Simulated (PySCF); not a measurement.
Molecule: SMILES CCC#CC(C)C, C$_{7}$H$_{12}$.

Cartesian coordinates in Å; atom numbers follow the order of the lines, from 1:
```xyz
19

C     3.1035    0.2895   -0.3619
C     2.3375   -1.0153   -0.1416
C     0.9100   -0.7750   -0.0386
C    -0.2656   -0.5575    0.0458
C    -1.6898   -0.2756    0.1402
C    -2.2464    0.0826   -1.2401
C    -1.9306    0.8597    1.1385
H     2.9243    0.9761    0.4624
H     2.7795    0.7686   -1.2832
H     4.1721    0.0954   -0.4278
H     2.5229   -1.7004   -0.9745
H     2.6829   -1.4985    0.7775
H    -2.1940   -1.1812    0.5019
H    -2.0679   -0.7259   -1.9456
H    -1.7629    0.9811   -1.6181
H    -3.3179    0.2624   -1.1789
H    -1.5300    0.5991    2.1157
H    -1.4412    1.7696    0.7974
H    -2.9964    1.0547    1.2386
```

Frames of a GFN2-xTB Langevin trajectory at 200 K; GIAO PBE0/pcSseg-1 shieldings in PySCF, gas phase, non-relativistic; equivalent atoms averaged within each frame.

Scale: $^{13}$C (σ = 186.93 ppm), $^{1}$H (σ = 31.72 ppm) against TMS (reference shieldings calculated alike). The references are static minima.

How do the shifts (ppm) fluctuate along the trajectory?

Results:


```
         time (fs)    C4    C3  C6/C7    C2    C5    C1  H11/H12   H13  H8/H9/H10  H14/H15/H16/H17/H18/H19
               250  96.2  90.4   29.4  26.0  25.0  22.2     4.25  2.17       1.63                     1.46
               425  96.2  95.4   25.8  15.5  29.5  25.8     1.70  3.28       1.64                     1.48
               625  90.0  88.3   26.1  14.2  22.5  15.6     2.68  1.96       1.27                     1.09
               800  90.8  93.3   26.1  15.5  23.1  19.4     2.37  3.36       1.33                     0.94
              1000  93.4  91.8   22.8  19.9  22.9  17.1     3.34  2.96       1.64                     1.01
    mean of frames  93.3  91.8   26.0  18.3  24.6  20.0     2.87  2.74       1.50                     1.20
standard deviation   2.9   2.7    2.4   4.9   2.9   4.1     0.97  0.64       0.19                     0.26
```

5 frames give an uncertainty of the mean of about the standard deviation over 2.2 at best, since frames this close in time may not be independent; classical motion lacks zero-point vibration, and the reference would need the same averaging.

Time and hardware: 5 timed runs behind this (PBE0/pcSseg-1 NMR shielding; inputs of 19 atoms) took 21 to 29 s of wall time each (median 22 s), on one thread of Arm Neoverse V1. The hosts were shared with other jobs, which can slow a run.
